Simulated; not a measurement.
The numbers below are computed, except where a source is named.
Problem. Ionisation of Db, [Rn] 5f14 6d3 7s2, to Db+, [Rn] 5f14 6d2 7s2, under several functionals. Dirac Kohn-Sham, spin-unpolarised, spherical densities, finite nucleus; open shells fill j = l - 1/2 first; a radial shooting solver on a logarithmic mesh with Libxc functionals. Known Delta-SCF values: PBE 7.053 eV. What does B86b exchange with PBE correlation give, and what is its highest occupied eigenvalue?

Solution. 7.071 eV by Delta-SCF; the 6d3/2 eigenvalue is -3.228 eV. NIST: 6.8 eV (theoretical).

Beside tabulated values, note that spin-unpolarised runs miss the spin-polarisation part of the exchange energy of open shells.

Timing: 18 timed runs behind this took 0.19 to 0.21 s of wall time each (median 0.2 s), on one thread of Arm Neoverse V2. The hosts were shared with other jobs, which can slow a run.
